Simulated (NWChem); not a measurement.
```tsv
	SMILES	formula	geometry optimised at
A	C#C/C=N/C=O	C4H3NO	PBE0/def2-SVP
B	[SiH2](C(=O)O)F	CH3FO2Si	PBE0/def2-SVP
C	[SiH]1(F)OCO1	CH3FO2Si	PBE0/def2-SVP
D	O=C[Si@@H](O)F	CH3FO2Si	PBE0/def2-SVP
```

### Question
Rank by dipole moment, lowest first, as NWChem gives it at BLYP/def2-TZVP. Flexible species stand in one conformer each, which need not be the lowest.

### Answer
B (0.53 D), C (1.12 D), D (1.67 D), A (2.95 D)
